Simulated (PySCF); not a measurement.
The PySCF input:
```python
from pyscf import gto, scf, dft

mol = gto.M(
    atom='''
C    -1.15412904   -0.13368505   -0.00475851
O    -0.72670803   -1.11946687    0.60148897
O     0.00963198    0.80173294   -0.46742437
C     1.28691312    0.41218812   -0.14832584
H     1.79443639    1.15884469    0.49102832
H     1.24026991   -0.54555805    0.40753573
H     1.90519756    0.25756633   -1.05257476
''',
    basis='6-31g',
    charge=-1,
    verbose=4,
)

mf = dft.RKS(mol)
mf.xc = 'wb97x_v'
mf.kernel()
```

**Question.** What does this run give for the HOMO energy, HOMO-LUMO gap, total energy, Mulliken (on the basis functions themselves) charges in atom order, nuclear repulsion energy?

**Answer.** 
- HOMO energy: -1.46 eV
- HOMO-LUMO gap: 11.22 eV (the anion's LUMO lies above zero, so this gap is set largely by the basis, which has no diffuse functions)
- total energy: -228.2588 Eh
- Mulliken (on the basis functions themselves) charges in atom order: C1 0.10, O2 -0.57, O3 -0.61, C4 -0.16, H5 0.05, H6 0.13, H7 0.05
- nuclear repulsion energy: 110.6590 Eh
